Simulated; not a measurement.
Reactions of CH4BFO2 (`OBOCF`).

Calculated with an electronic-structure code (gas phase, PBE0-D4/def2-TZVP geometries, no zero-point term in ΔE). CBS: MP2 limit from def2 TZ/QZ plus the TZ coupled-cluster correction, frozen cores. This one scheme is used for every species. DFT in def2-TZVPP. Elements past krypton have def2 core potentials. For Ge, Sn outer-core shells are correlated without core-valence functions, which leaves a few kJ/mol of doubt a bond. Scalar relativity is left out up to krypton. Each species was taken in one conformer, which may not be the lowest.

| reaction | ωB97M-V (eV) | CCSD(T)/CBS(def2) (eV) |
| --- | --- | --- |
| `OBOCF` + H₂ → `COBO` + H–F | -0.67 | -0.79 |
| `OBOCF` → `[CH]F` + `OBO` | 3.60 | 3.58 |
| `OBOCF` + GeH₄ → `O[BH][GeH3]` + `OCF` | 1.53 | 1.47 |
| `OBOCF` + `[SiH3]S` → `FCOB[SiH2]S` + H₂O | 1.74 | 1.63 |
| `OBOCF` + NH₃ → `NBO` + `OCF` | 0.14 | 0.16 |
| `OBOCF` + `C#CO` → `C#COCF` + `OBO` | 0.05 | 0.04 |
| `OBOCF` + `[OH][SnH3]` → `OB[O][SnH3]` + `OCF` | -0.24 | -0.25 |
| `OBOCF` + H₂O → `OBOCO` + H–F | 0.06 | 0.02 |
| `OBOCF` + `O[SiH3]` → `FCOBO[SiH3]` + H₂O | 0.00 | -0.05 |
| `OBOCF` + H₂S → `OBS` + `OCF` | 0.62 | 0.60 |

Largest T1 diagnostic: 0.018, for `[CH]F`.

Wall times of runs on species here: PBE0-D4/def2-TZVP vibrational analysis (19 runs), 0.15 s to 2.3 min each. They ran on 2 to 4 threads of various AMD EPYC, Arm Neoverse and Intel Xeon processors (where recorded). Some shared hosts; development build.
